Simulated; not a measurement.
A set of 12 reactions (substitution), with CCSD(T)/CBS values in kJ/mol:

```csv
reaction,ΔE
`CC(F)[SiH2][CH2][InH2]` + H₂Te → `CC(F)[TeH]` + `[SiH3][CH2][InH2]`,58.2
`CC(C)=CC(C)(C)C` + `BNCC` → `BN(CC)C(C)(C)C` + `C=C(C)C`,18.4
`BC1=CC1F` + H₂S → `FC1C=C1S` + BH₃,73.9
`[CH3][InH][CH2]F` + `[OH][Al]([OH])[OH]` → `C[O][Al]([OH])[OH]` + `F[CH2][InH2]`,93.4
`COB(C)OC` + `O[SiH2]N[SiH2]Cl` → `CO[SiH2]N[SiH2]Cl` + `COB(C)O`,0.1
`CC(C)[Si]N` + `NC(O)(O)F` → `COC(N)(O)F` + `CC[Si]N`,42.1
`CC1=CN1` + `CBCS` → `CBCSC` + `C1=CN1`,48.9
`[NH2][AlH][CH2][SiH3]` + `[SiH3][AsH2]` → `[SiH3]C[AsH][SiH3]` + `[NH2][AlH2]`,44.7
`FCSC[SiH3]` + `[F][AlH][SH]` → `FC[S][AlH][F]` + `[SiH3]CS`,-1.8
`CS[SiH](N)O` + `C1CNC1` → `CN1CCC1` + `N[SiH](O)S`,-3.2
`CC[Si]Cl` + `[OH][Ga]([OH])[SH]` → `C[O][Ga]([OH])[SH]` + `C[Si]Cl`,49.6
`CBC(C)N` + `CNC(C)=O` → `CC(=O)N(C)C` + `CBCN`,32.4
```

Gas-phase electronic energies from the program, PBE0-D4/def2-TZVP geometries. CCSD(T)/CBS adds triple-zeta CCSD(T) − MP2 to the extrapolated MP2 energy (def2 sets, frozen cores). This one scheme is used for every species. Functionals use def2-TZVPP. B3LYP here is the variant with VWN-RPA as its local correlation; programs differ in this. Elements past krypton have def2 core potentials. For As, Ga, In, Te outer-core shells are correlated without core-valence functions, which leaves a few kJ/mol of doubt a bond. Scalar relativity is left out up to krypton. One conformer a species, not always the lowest. Close contacts that the SMILES don't draw, and that count in the energies: In···F 2.49 Å in `CC(F)[SiH2][CH2][InH2]`; S···B 2.15 Å in `CBCS`; Al···F 1.96 Å in `FC[S][AlH][F]`.

Question: Give the mean, mean absolute and largest difference (level minus CCSD(T)/CBS, kJ/mol) for: PBE-D4, r2SCAN-D4, PBE0-D4, B3LYP-D4, ωB97X-V, ωB97M-V, r2SCAN, PBE0, HF/def2-TZVPP, MP2/def2-TZVPP, SCS-MP2/def2-TZVPP, MP2/def2-QZVPP, SCS-MP2/def2-QZVPP, MP2/CBS(def2). (Estimate.)

Answer: The calculation gave: 
| level | mean | mean absolute | largest |
| --- | --- | --- | --- |
| PBE-D4 | 0.4 | 5.0 | 14.5 |
| r2SCAN-D4 | 0.4 | 4.0 | 9.6 |
| PBE0-D4 | 0.4 | 3.9 | -10.9 |
| B3LYP-D4 | -2.5 | 4.2 | -15.2 |
| ωB97X-V | -2.6 | 3.7 | -15.1 |
| ωB97M-V | -0.6 | 2.7 | -10.0 |
| r2SCAN | 0.4 | 4.1 | 9.8 |
| PBE0 | 0.6 | 4.9 | -10.8 |
| HF/def2-TZVPP | -6.0 | 9.0 | -28.5 |
| MP2/def2-TZVPP | 0.7 | 3.8 | 10.1 |
| SCS-MP2/def2-TZVPP | -2.0 | 3.0 | -7.2 |
| MP2/def2-QZVPP | 1.3 | 3.6 | 9.0 |
| SCS-MP2/def2-QZVPP | -1.4 | 2.0 | -7.1 |
| MP2/CBS(def2) | 1.8 | 3.8 | 11.0 |

The largest T1 diagnostic in the set is 0.014, for `[OH][Ga]([OH])[SH]` (customary mark 0.02).

CCSD(T)/CBS is a level of theory with its own doubt, and the functionals carry their triple-zeta basis error, so these figures describe this set and don't rank the functionals.

Wall-clock times of runs on species here (3 to 24 atoms): PBE-D4/def2-TZVPP single point (48 runs), 0.2 to 13 s each on 2 to 5 threads, plus one NVIDIA H100 GPU for 6 of the runs; wB97X-V/def2-TZVPP single point (48 runs), 0.45 to 23 s each on 2 to 5 threads, plus one NVIDIA H100 GPU for 6 of the runs; CCSD(T)/def2-QZVPP single point (7 runs), 3 s to 4.3 min each on 2 threads, plus one NVIDIA H100 GPU for 2 of the runs; PBE0-D4/def2-TZVP vibrational analysis (33 runs), 1.5 s to 5.4 min each on 2 to 4 threads, plus one NVIDIA H100 GPU for 2 of the runs. They ran on various AMD EPYC, Arm Neoverse and Intel Xeon processors (where recorded). Some hosts and some GPUs were shared with other jobs. The program was a development build.
